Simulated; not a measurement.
Values are calculated unless marked as measured or tabulated.
La3+, configuration [Xe].

Code: a radial shooting solver on a logarithmic mesh with Libxc functionals. Model: Dirac Kohn-Sham, HCTH/407, spin-unpolarised, spherical densities, point nucleus.

Energy parts (eV):
total: -231332.37
kinetic: 247552.69
electron-nucleus: -561496.34
Hartree: 88287.64
exchange-correlation: -5676.37

Orbitals (lengths in bohr, moments of r in powers of bohr; r(max) is where P^2 peaks):
orbital,occ.,eigenvalue (eV),<r^2>,r(max),<1/r>
1s1/2,2,-38733.49,0.0008543,0.01608,61.99
2s1/2,2,-6191.593,0.01356,0.09111,14.59
2p1/2,2,-5843.272,0.009957,0.06949,14.57
2p3/2,4,-5430.155,0.01122,0.07466,13.25
3s1/2,2,-1344.863,0.09275,0.2606,5.257
3p1/2,2,-1197.725,0.08754,0.2471,5.171
3p3/2,4,-1117.046,0.09515,0.2584,4.842
3d3/2,4,-859.0562,0.07819,0.2079,4.707
3d5/2,6,-841.7483,0.08036,0.2111,4.623
4s1/2,2,-291.0921,0.4815,0.6082,2.175
4p1/2,2,-236.7979,0.5154,0.6184,2.072
4p3/2,4,-219.5803,0.5570,0.6424,1.965
4d3/2,4,-130.3875,0.6676,0.6657,1.748
4d5/2,6,-127.3829,0.6843,0.6735,1.722
5s1/2,2,-62.1050,2.638,1.402,0.8654
5p1/2,2,-46.9928,3.253,1.526,0.7734
5p3/2,4,-44.3111,3.521,1.588,0.7379
4f5/2,0,-28.4377,1.524,0.7321,1.194
4f7/2,0,-28.1385,1.549,0.7366,1.185
6s1/2,0,-20.4861,12.80,3.242,0.3781

The highest occupied level is 5p3/2 at -44.311 eV. For comparison, the ionisation energy in NIST's Atomic Spectra Database is 50.0 eV (semi-empirical). In exact Kohn-Sham theory the highest level is minus the ionisation energy, but local and semilocal functionals leave it too shallow, through self-interaction and a potential that decays too fast; potentials with the right tail come closer.

Time and hardware: the calculation behind this took 0.16 s (wall time) on one thread (processor not recorded).
